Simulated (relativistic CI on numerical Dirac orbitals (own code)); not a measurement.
One change at a time: Ts⁵⁶⁺

Base calculation: Dirac-Coulomb-Breit CI, orbitals from a KLI potential per configuration, model QED (radiative potential, 1s self-energy scaled to tabulated hydrogen-like ionisation energies up to Z = 110 and extrapolated), unscaled Slater integrals.

Configuration list (outside the closed core [Kr]): 4d10.4f14.5s, 4d10.4f14.5p, 4d10.4f13.5s2, 4d10.4f14.5d, 4d10.4f14.5f, 4d10.4f14.5g, 4d10.4f13.5s.5p, 4d9.4f14.5s2, 4d10.4f14.6s, 4d10.4f13.5s.5d, 4d10.4f14.6p, 4d9.4f14.5s.5p, 4d10.4f13.5s.5f, 4d10.4f14.6d, 4d10.4f13.5s.6s, 4d10.4f13.5s.5g. Double excitations out of closed p, d and f shells are left out; levels of such configurations are missing from the list, as are those of other unlisted configurations, and high levels can miss mixing partners.

Variants: (1) Breit term removed. Shifts of the energy above 4d10.4f14.5s 2S_1/2, in eV, for the lowest level and the first level of each name with at least 55 % of one term (blank where a level changes its place among those of its configuration and J or its character, or is not in the variant):

```
                  Level     Base    Δ(1)
    4d10.4f14.5s 2S_1/2    0.000   0.000
   4d10.4f14.5p 2P°_1/2  124.255  -2.408
  4d10.4f13.5s2 2F°_7/2  438.877  -2.888
  4d10.4f13.5s2 2F°_5/2  487.071  -1.723
   4d10.4f14.5p 2P°_3/2  503.564  +1.430
 4d10.4f13.5s.5p 4G_5/2  597.827  -4.261
    4d10.4f14.5d 2D_3/2  691.475  +1.998
    4d10.4f14.5d 2D_5/2  753.206  +2.777
4d10.4f13.5s.5p 4G_11/2  931.777  -1.393
 4d10.4f13.5s.5p 2D_3/2  934.264  -1.633
 4d10.4f13.5s.5p 4D_1/2  978.284  -0.502
   4d10.4f14.5f 2F°_5/2  979.272  +3.392
 4d10.4f13.5s.5p 4D_3/2  980.765  -0.456
   4d10.4f14.5f 2F°_7/2  997.118  +3.843
```

At this charge energies of transitions that change n are usually good to better than 1 %, and those within a shell (Δn = 0) to a few per cent.

Ionisation energy from the two ground configurations alone: base 3062.34 eV; Breit term removed 3066.81 eV.

LS names give the leading component of a level, which can be under half, so a name can repeat, a term be missing and a line seem to break the LS rules.

Of two timed runs behind this, the shorter took 0.94 s of wall time and the longer 1.2 s, on one thread of Arm Neoverse V1. The hosts were shared, so the times are rough.
